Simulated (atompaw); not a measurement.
## PBE PAW (atompaw) dataset for curium (Cm), scalar-relativistic all-electron reference.

Cm (Z = 96), PAW, made with atompaw 4.2.0.5 (PBE, scalar-relativistic). Core [Xe] 4f14 5d10, reference 5f7 6s2 6p6 6d1 7s0 7p0 (charge +2). Waves: 6s (bound): rc 1.85 bohr; 7s (bound, empty): rc 2.25 bohr; 6p (bound): rc 2.70 bohr; 7p (bound, empty): rc 2.75 bohr; 6d (bound): rc 2.75 bohr; 6d channel at 1.15 Ry: rc 2.60 bohr; 5f (bound): rc 2.75 bohr; 5f channel at -0.85 Ry: rc 1.85 bohr. Local part: bessel scheme, radius 1.85 bohr. Core correction: smooth core density matched at 1.70 bohr. Augmentation charge: sinc compensation charge, radius 2.10 bohr; PAW radius 2.75 bohr; waves and projectors: custom rrkj gramschmidtortho.

Task: Is a potential produced?

Result: No. atompaw 4.2.0.5 stopped with "atompaw: The overlap operator has at least one negative eigenvalue!": the overlap operator built from these waves and projectors is not positive definite.

Time and hardware: the atompaw run behind this lasted 13 s of wall time on one thread (processor not recorded).
